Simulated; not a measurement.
`[SiH3]C1O[SiH2]O1` at its PBE0-D4/def2-TZVP geometry, where that method's forces vanish. Charge 0, multiplicity 1.

```xyz
11

Si   -0.9625    0.4241    1.4312
C    -0.1174   -0.6832    0.1290
O     1.2991   -0.4130    0.0438
Si    1.0586    0.0309   -1.5432
O    -0.5316   -0.3352   -1.2104
H    -0.4256    0.0968    2.7768
H    -2.4277    0.1818    1.4051
H    -0.6636    1.8354    1.0823
H    -0.2759   -1.7565    0.2939
H     1.7142   -0.8354   -2.5538
H     1.3324    1.4543   -1.8546
```

**Question.** What forces (eV/Å) does r2SCAN-D4/def2-TZVPP give on these atoms in the Gaussian-basis code of the program? (Best estimate.)

**Answer.** The calculation gave: 
```
Si1 -0.031  0.045  0.049
C2  -0.220 -0.128  0.313
O3   0.416  0.037  0.097
Si4  0.051  0.039 -0.072
O5  -0.238  0.065 -0.351
H6  -0.010  0.007 -0.026
H7   0.028  0.005  0.001
H8  -0.002 -0.029  0.001
H9   0.007 -0.037 -0.013
H10 -0.005  0.017  0.008
H11  0.003 -0.021 -0.006
```

Wall-clock times of runs on this molecule (11 atoms): PBE0-D4/def2-TZVPP single point, 2.5 s; r2SCAN-D4/def2-TZVPP single point, 4.4 s; PBE0-D4/def2-TZVP relaxation, 22 s. They ran on 4 threads of Arm Neoverse V2. The hosts were shared, so the times are rough. The program was a development build.
